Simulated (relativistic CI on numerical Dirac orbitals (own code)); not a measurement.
# Hyperfine structure of Ac X, mass number 227

Calculated at this level of theory: Dirac-Coulomb-Breit CI, KLI orbitals optimised for each configuration, model QED, unscaled Slater integrals (own radial code, finite nucleus).

Configurations in the expansion (outside the closed core [Xe] 4f14): 5d10 6s2, 5d10 6s 6p, 5d10 6s 6d, 5d10 6s 5f, 5d10 6s 6f, 5d9 6s2 5f, 5d10 6p 6d, 5d10 6s 6g, 5d10 6s 7s, 5d10 5f 6d, 5d9 6s2 6p, 5d10 6p2, 5d9 5f 6p2, 5d10 5f2, 5d9 5f3, 5d10 5f 6p, 5d9 5f2 6p. Double excitations out of closed p, d and f shells are left out; levels of such configurations are missing from the list, as are those of other unlisted configurations, and high levels can miss mixing partners. Some configurations lack a partner that the ground configuration has and come out too high, among them 5d9 6s2 6p.

Nuclear spin I = 3/2, μ = 1.1 μN, Q = 1.74 b (tables of Stone and Pyykkö). The electronic factors are computed for point nuclear moments, without core polarisation or the Bohr-Weisskopf and QED corrections.

```
           Level  E (cm⁻¹)  A (MHz)  B (MHz)
5d10 6s 6p 3P°_1    128099    95510    -5870
5d10 6s 6p 3P°_2    198632    41520    17300
5d10 6s 6p 1P°_1    223992   -29650    14500
5d10 6s 5f 3F°_2    296594   -25080     1070
5d10 6s 5f 3F°_3    298077    12920     1160
5d10 6s 5f 3F°_4    300759    19570     1460
5d10 6s 5f 1F°_3    311984    -5660     1680
   5d10 6p2 1D_2    368811    12630    16100
```

Levels with J = 0, under 50 % of one LS term, or S terms without an open s electron are left out. Small factors come from cancelling terms and can be off by tens of per cent or more.

At this charge transitions that keep the count of f electrons are usually good to a few per cent. Levels and lines within the n = 5 or 6 shells can be off by up to 10 % or somewhat more, and those that change n by about 2 %, since core polarisation is missing. Levels that differ in their count of f electrons can be misplaced by several ten thousand cm⁻¹, since the correlation energy of f electrons is missing or only estimated; rates across such gaps can be off by orders of magnitude.

(1) Give the hyperfine levels of 5d10 6s 6p 3P°_1 relative to its centre of gravity.

Answers

(1) With K = F(F + 1) − I(I + 1) − J(J + 1), E = AK/2 + B[¾K(K + 1) − I(I + 1)J(J + 1)]/[2I(2I − 1)J(2J − 1)]: F = 1/2: -246100, F = 3/2: -89640, F = 5/2: 141800 MHz.

LS names give the leading component of a level, which can be under half, so a name can repeat, a term be missing and a line seem to break the LS rules.

Cost: the calculation behind this took 2.4 s of wall time on one thread of Arm Neoverse V2. The host was shared with other jobs.
